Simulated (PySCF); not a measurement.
## Löwdin shares of the frontier orbitals

In(TeMe2)Cl3, C₂H₆Cl₃InTe.
Z-matrix (Å and degrees, PBE0-D3(BJ)/def2-SVP geometry), rows numbered from 1:
```
In
Te  1  2.8902
C   2  2.1452  1   94.30
C   2  2.1473  1   88.58  3   -95.34
H   3  1.0983  2  107.47  1   -35.00
H   3  1.0968  2  108.80  1  -156.48
H   3  1.0977  2  107.43  1    84.01
H   4  1.0982  2  107.35  1    50.23
H   4  1.0965  2  109.32  1   172.09
H   4  1.0980  2  106.64  1   -67.56
Cl  1  2.3446  2  109.82  3   -79.86
Cl  1  2.3553  2   99.42  3   155.64
Cl  1  2.3757  2   95.79  3    40.43
```

Computed with TDDFT wB97X-D/def2-SVPD, vertical, gas phase, core orbitals frozen in the response, def2 core potentials past Kr (PySCF 2.14.0, density-fitted response routines). Spin–orbit coupling is left out.

Frontier orbitals with the atoms that hold most of them (Löwdin shares over 4%, at most four atoms; ? is withheld):

```json
{"orbital": "LUMO+2", "ε (eV)": "0.61", "atoms": "Te2 54%, In1 11%, C4 10%, C3 10%"}
{"orbital": "LUMO+1", "ε (eV)": "-0.12", "atoms": "Te2 59%, C3 13%, C4 12%, In1 4%"}
{"orbital": "LUMO", "ε (eV)": "-0.55", "atoms": "In1 28%, Te2 24%, Cl13 14%, Cl11 14%"}
{"orbital": "HOMO", "ε (eV)": "-9.69", "atoms": "?"}
{"orbital": "HOMO-1", "ε (eV)": "-10.49", "atoms": "?"}
{"orbital": "HOMO-2", "ε (eV)": "-10.58", "atoms": "Cl11 40%, Cl12 31%, Cl13 22%, In1 6%"}
{"orbital": "HOMO-3", "ε (eV)": "-10.61", "atoms": "Cl11 36%, Cl12 33%, Cl13 25%, In1 5%"}
```

(1) Which atoms hold the HOMO, and with what shares?

(2) Which atoms hold the HOMO-1, and with what shares?

(3) How does S1 compare with the orbital gap of 9.15 eV?

(4) One configuration dominates each of S1, S2 and S3. Which, and how do the shares of the two leading atoms of either orbital change from the occupied to the empty one?

Answers

(1) Te2 (bonded to 2 C and In) 48%; Cl12 (bonded to In) 12%; Cl11 (bonded to In) 10%; In1 (bonded to 3 Cl and Te) 9%. By element: tellurium 48%, chlorine 22% or more, indium 9%.

(2) Cl12 (bonded to In) 42%; Cl11 (bonded to In) 33%; Cl13 (bonded to In) 24%.

(3) S1 is at 5.03 eV (f = 0.0010), 4.12 eV below the gap, made of HOMO→LUMO+1 (91%). Its leading pair isn't HOMO and LUMO; the energies of that pair differ by 9.58 eV. 

(4) 
- S1 (5.03 eV, f 0.0010), HOMO→LUMO+1 (91%): Te2 48% → 59%, Cl12 12% → at most 5%, C3 at most 10% → 13%
- S2 (5.41 eV, f 0.361), HOMO→LUMO (92%): Te2 48% → 24%, Cl12 12% → at most 15%, In1 9% → 28%
- S3 (5.64 eV, f 0.0007), HOMO-1→LUMO (90%): Cl12 42% → at most 15%, Cl11 33% → 14%, In1 at most 2% → 28%, Te2 at most 2% → 24%

Hardware: an Arm Neoverse V1 with one thread, on a shared host. Cost: 9.0 min (grids of density and orbitals included), 1.4 GiB resident at most.
